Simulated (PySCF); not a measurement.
Match the calculated data to a structure.

| technique | computed result |
| --- | --- |
| Dipole | 3.63 D [PBE0/pcSseg-1] |
| Rotational structure | rotational constants A, B, C: 3.164, 2.098, 1.749 GHz [GFN2-xTB] |
| 1H NMR | chemical shifts (computed TMS as zero) by class: 4.44 (1 H), 3.06 (1 H), 1.49 (6 H) ppm [GIAO PBE0/pcSseg-1] |
| NMR, other nuclei | isotropic shieldings of nuclei other than C and H, by class: 120 (2 O), 140 (1 O), 166 (1 S) ppm [GIAO PBE0/pcSseg-1] |
| 13C NMR | chemical shifts (computed TMS as zero) by class: 63.1 (1 C), 16.8 (2 C) ppm [GIAO PBE0/pcSseg-1] |

The electronic properties come from PySCF, for the isolated species, density fitting. Levels stand in brackets. Isolated species at its GFN2-xTB geometry (one conformer only). Each NMR value is the plain mean over a class of atoms that symmetry, rotation or inversion makes alike.

Question: Which candidate is it?
A. `CCCS(=O)(=O)O`
B. `CCS(=O)(=O)OC`
C. `O=S(=O)(Cl)C1CCC1`
D. `CC(C)S(=O)(=O)O`

Answer: D. It is `CC(C)S(=O)(=O)O`. Numbering: `[CH3:1][CH:2]([CH3:3])[S:4](=[O:5])(=[O:6])[OH:7]`. 3 carbons fall into 2 classes; from least to most shielded: sp3 carbon bound to sulfur [C2] (63.1 ppm), methyl carbon [C1/C3] (16.8 ppm, 2 C). Hydrogen classes from least to most shielded: 1 H on a hydroxyl oxygen, O7 (4.44 ppm), 1 H on an sp3 carbon bound to sulfur, C2 (3.06 ppm), 6 H on 2 methyl carbons, C1/C3 (1.49 ppm, a mean of values up to 0.7 ppm apart in this geometry). The other shieldings belong to: 120 ppm, sulfonyl oxygen [O5/O6]; 140 ppm, hydroxyl oxygen [O7]; 166 ppm, sulfonyl sulfur [S4]. The optimised geometry has point group C1 and is an asymmetric top.

The others, at the same levels:
- `CCCS(=O)(=O)O` fails: it has 3 carbon classes against 2; its computed 13C shifts are 61.7 (1 C), 19.5 (1 C), 14.9 (1 C) ppm, 1H shifts are 4.79 (1 H), 3.04 (2 H), 1.98 (2 H), 1.29 (3 H) ppm and rotational constant A is 3.956 GHz (against 3.164 GHz).
- `CCS(=O)(=O)OC` fails: it has 3 carbon classes against 2; its computed 13C shifts are 54.5 (1 C), 51.6 (1 C), 10.2 (1 C) ppm, 1H shifts are 3.99 (3 H), 2.73 (2 H), 1.42 (3 H) ppm and rotational constant A is 2.917 GHz (against 3.164 GHz).
- `O=S(=O)(Cl)C1CCC1` fails: it has 7 hydrogens where the 1H data count 8; its computed 13C shifts are 76.5 (1 C), 24.3 (2 C), 19.7 (1 C) ppm, 1H shifts are 3.73 (1 H), 2.76 (1 H), 2.54 (2 H), 2.44 (2 H), 2.00 (1 H) ppm and rotational constant A is 2.566 GHz (against 3.164 GHz).

Each candidate is one conformer, not necessarily the lowest. The conformers computed, where there is a choice (atom-mapped SMILES and torsion angles):
- `[CH3:1][CH:2]([CH3:3])[S:4](=[O:5])(=[O:6])[OH:7]`: C1–C2–S4–O5 -173°, H–O7–S4–C2 -124°
- `[CH3:1][CH2:2][CH2:3][S:4](=[O:5])(=[O:6])[OH:7]`: C1–C2–C3–S4 72°, C2–C3–S4–O5 -82°, H–O7–S4–C3 -133°
- `[CH3:1][CH2:2][S:3](=[O:4])(=[O:5])[O:6][CH3:7]`: C1–C2–S3–O4 177°, C2–S3–O6–C7 86°
- `[O:1]=[S:2](=[O:3])([Cl:4])[CH:5]1[CH2:6][CH2:7][CH2:8]1`: O1–S2–C5–C6 42°

Timing: 6 timed runs behind this (inputs of 15 atoms) took 16 s to 2.3 min of wall time each (median 35 s), on one thread of Arm Neoverse N1 (where recorded). Some hosts were shared, so the times are rough.
